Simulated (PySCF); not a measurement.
A GIAO shielding run with PySCF (density fitting, non-relativistic, gas phase) on SMILES O=C1[SiH2]CC=C1Cl, C4H5ClOSi:

```
$ OMP_NUM_THREADS=1 python probes_run.py task.json out

{"job": {"kind": "nmr", "xc": "PBE0", "basis": "pcSseg-0", "pop": true}, "charge": 0, "multiplicity": 1}
O      2.293429    -1.192259    -0.792738
C      1.279349    -0.648451    -0.433155
Si    -0.427064    -1.393141     0.113689
C     -1.217714     0.315049     0.362027
C     -0.104976     1.285470     0.074637
C      1.103097     0.829588    -0.315430
Cl     2.440960     1.842113    -0.683171
H     -0.303784    -2.175098     1.376969
H     -1.067168    -2.219653    -0.948002
H     -1.610701     0.466834     1.381488
H     -2.067493     0.495976    -0.318531
H     -0.276434     2.362171     0.177616
```

Hardware: 1 thread of an Arm Neoverse V2, shared host. The job also computes population analyses, field gradients, ring-centre shieldings.

Q: How large is the calculation?

A: 68 electrons, 81 basis functions and 780 auxiliary functions.

Q: How long does it take, and how much memory does it need?

A: 6.5 s of wall time, with 14 SCF cycles and 5 response iterations; peak memory 0.49 GiB. Times on a shared host scatter by some tens of per cent.

Q: And these other runs on the same molecule and hardware: GIAO shielding at PBE0/6-311+G(2d,p); GIAO shielding at PBE0/6-31G*; GIAO shielding at PBE0/IGLO-III; GIAO shielding at PBE0/aug-cc-pVDZ; GIAO shielding at PBE0/cc-pVDZ; GIAO shielding at PBE0/cc-pVTZ?

A: PBE0/6-311+G(2d,p): 235 functions, 30 s; PBE0/6-31G*: 116 functions, 11 s; PBE0/IGLO-III: 313 functions, 45 s; PBE0/aug-cc-pVDZ: 214 functions, 28 s; PBE0/cc-pVDZ: 131 functions, 13 s; PBE0/cc-pVTZ: 288 functions, 41 s.
